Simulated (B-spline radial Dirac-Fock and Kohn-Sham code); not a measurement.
Form factor and incoherent scattering function of Es⁺

System: Es⁺, 1s2 2s2 2p6 3s2 3p6 3d10 4s2 4p6 4d10 4f14 5s2 5p6 5d10 5f10 6s2 6p6 7s1 7p1 (an excited configuration).

Calculated with a radial B-spline solver, using Dirac-Fock densities. f₀ is the Fourier transform of the spherical electron density, S the Waller-Hartree incoherent function, and s = sin θ/λ. The electron scattering factor follows from the Mott-Bethe formula f_e = 0.023934 Å⁻¹·(Z − f₀)/s².

```tsv
s (Å⁻¹)	f₀	S	f_e (Å)
0	98.000	0.000	–
0.05	96.527	1.822	23.677
0.1	93.060	5.134	14.217
0.15	88.844	8.484	10.803
0.2	84.304	11.673	8.794
0.25	79.620	14.604	7.422
0.3	75.005	17.333	6.381
0.35	70.642	19.940	5.541
0.4	66.630	22.436	4.842
0.45	62.995	24.798	4.256
0.5	59.717	27.020	3.761
0.6	54.067	31.123	2.987
0.7	49.351	34.903	2.425
0.8	45.333	38.406	2.007
0.9	41.860	41.649	1.688
1	38.822	44.664	1.440
1.1	36.129	47.466	1.244
1.2	33.704	50.042	1.085
1.4	29.443	54.464	0.849
1.6	25.773	58.023	0.685
1.8	22.628	61.012	0.564
2	20.018	63.671	0.473
2.5	15.658	69.502	0.319
3	13.302	74.390	0.228
3.5	11.627	78.257	0.171
4	10.075	81.197	0.133
5	7.410	85.290	0.088
6	5.775	88.100	0.062
```

f₀ starts at the number of electrons, 98, and has fallen to half at s ≈ 0.71 Å⁻¹. The sum of ⟨r²⟩ over the electrons is 86.19 bohr². For an ion f_e diverges as s goes to zero, because of the net charge.
